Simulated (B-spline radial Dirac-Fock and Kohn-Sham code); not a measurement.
**The M5-N67N67 Auger spectrum of Th⁴⁺**

System: the Th⁴⁺ ion, configuration [Xe] 4f14 5d10 6s2 6p6, inside a Watson sphere of charge -4 and radius 2.2 Å (a model of the Madelung potential; inside it an electron's potential energy is raised by 26.2 eV).

Input file task.json (cfg lists n, l and occupation; rrms is the nuclear radius in fm):

```json
{"items": [{
  "Z": 90,
  "q": 4,
  "cfg": [[1, 0, 2], [2, 0, 2], [2, 1, 6], [3, 0, 2], [3, 1, 6], [3, 2, 10], [4, 0, 2], [4, 1, 6], [4, 2, 10], [4, 3, 14], [5, 0, 2], [5, 1, 6], [5, 2, 10], [6, 0, 2], [6, 1, 6]],
  "A": 232,
  "rrms": 5.7848,
  "watson": [-4, 2.2],
  "do": ["binding", "quiet", "double"]
}]}
```

Command: `python xray_run.py task.json out`

Model: relaxed Dirac-Fock hole states (ΔSCF) with Breit and QED corrections and a finite nucleus. Program: a radial finite-basis atomic code. The two-hole levels come from diagonalising the Coulomb interaction among the jj configurations; intensities are independent-particle Coulomb rates. Kinetic energies are from the vacuum level. Correlation energy is missing from these numbers.

| kinetic energy (eV) | J | leading jj holes (weight) | leading LS term (weight) | intensity (%) |
| --- | --- | --- | --- | --- |
| 2571.7 | 0 | N6N6 (0.91) | ¹S0 (0.73) | 0.3 |
| 2583.4 | 2 | N6N6 (0.90) | ¹D2 (0.49) | 1.0 |
| 2588.3 | 4 | N6N6 (0.99) | ³H4 (0.64) | 0.6 |
| 2588.7 | 1 | N6N7 (1.00) | ³P1 (1.00) | 0.3 |
| 2590.1 | 6 | N6N7 (0.96) | ¹I6 (0.96) | 43.6 |
| 2591.8 | 2 | N6N7 (0.84) | ³P2 (0.57) | 1.2 |
| 2593.0 | 0 | N7N7 (0.91) | ³P0 (0.73) | 0.4 |
| 2596.4 | 3 | N6N7 (1.00) | ³F3 (1.00) | 2.7 |
| 2596.9 | 4 | N6N7 (0.99) | ³F4 (0.35) | 6.6 |
| 2598.6 | 5 | N6N7 (1.00) | ³H5 (1.00) | 9.2 |
| 2600.9 | 2 | N7N7 (0.93) | ¹D2 (0.51) | 3.7 |
| 2605.8 | 4 | N7N7 (1.00) | ³F4 (0.60) | 9.2 |
| 2607.3 | 6 | N7N7 (0.96) | ³H6 (0.96) | 21.0 |

The strongest line, by its leading LS label ¹I6, lies at 2590.1 eV. The mean weight of the leading component is 0.95 in jj and 0.73 in LS coupling, so jj labels describe these levels better.

Values without a named source are computed, but for edge energies of neutral atoms, which are taken from tables.
